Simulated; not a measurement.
Reactions of `C[O][Sn]([F])([F])[c]1ccccc1`.

Computed with an electronic-structure code on PBE0-D4/def2-TZVP structures; ΔE is electronic, products minus reactants. CBS: MP2 limit from def2 TZ/QZ plus the TZ coupled-cluster correction, frozen cores. This one scheme is used for every species. DFT in def2-TZVPP. Elements past krypton have def2 core potentials. For Sn outer-core shells are correlated without core-valence functions, which leaves a few kJ/mol of doubt a bond. Each species was taken in one conformer, which may not be the lowest.

```
                                                                               reaction  r2SCAN-D4 (kcal/mol)  PBE0-D4 (kcal/mol)  LDA (SPW92) (kcal/mol)  CCSD(T)/def2-SVP (kcal/mol)
`C[O][Sn]([F])([F])[c]1ccccc1` + `CC(C)CF` → `C[O][Sn]([F])([F])[F]` + `CC(C)Cc1ccccc1`                 -19.9               -18.7                   -17.8                        -18.2
            `C[O][Sn]([F])([F])[c]1ccccc1` + CH₃OH → `C[O][Sn]([OH])([F])[F]` + toluene                 -19.8               -18.1                   -18.7                        -16.6
      `C[O][Sn]([F])([F])[c]1ccccc1` + `NCS` → `C[O][Sn]([NH2])([F])[F]` + `SCc1ccccc1`                 -13.3               -12.4                   -12.3                        -11.7
                                `C[O][Sn]([F])([F])[c]1ccccc1` → `[F][Sn][F]` + anisole                   0.4                -0.1                    -3.8                          2.3
```

Q: Give the CCSD(T)/CBS values in the same order. (An estimate is asked.)

A: the program gave: -20.1, -18.9, -12.9, 5.6 kcal/mol.

Largest T1 diagnostic: 0.017, for `[F][Sn][F]`.

Wall-clock times of runs on species here (3 to 24 atoms): PBE0-D4/def2-TZVPP single point (12 runs), 0.65 to 12 s each on 2 to 4 threads, plus one NVIDIA H100 GPU for 5 of the runs; PBE0-D4/def2-TZVP vibrational analysis (10 runs), 8 s to 4.5 min each on 2 to 4 threads, plus one NVIDIA H100 GPU for 5 of the runs. They ran on various AMD EPYC and Arm Neoverse processors (where recorded). Some hosts and some GPUs were shared, and the program was a development build.
